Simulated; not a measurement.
Q: Coulomb parameter of the 3d shell of the vanadium ion V+ in the model configuration [Ar] 3d2.5 4s1.5, as a second difference U = [E(n + 0.5) + E(n - 0.5) - 2 E(n)] / (0.5)^2 with all orbitals relaxed. "Bare": the charge of the atom changes with n. "Screened": the 4s shell takes up the change at fixed total charge, which measures U(3d,3d) + U(4s,4s) - 2 U(3d,4s). Calculated with a radial shooting solver on a logarithmic mesh with Libxc functionals: scalar-relativistic Kohn-Sham, r2SCAN, spin-unpolarised, spherical densities, finite nucleus; meta-GGA in the generalised Kohn-Sham scheme; Fermi nuclear charge, rms radius 3.6002 fm. Estimate both.

A: U(bare) = 13.164 eV, U(screened by 4s) = 2.981 eV, against the Slater integral F0(3d,3d) = 19.267 eV with frozen orbitals.

Timing: 5 timed runs behind this took 0.08 s of wall time each, on one thread (processor not recorded).
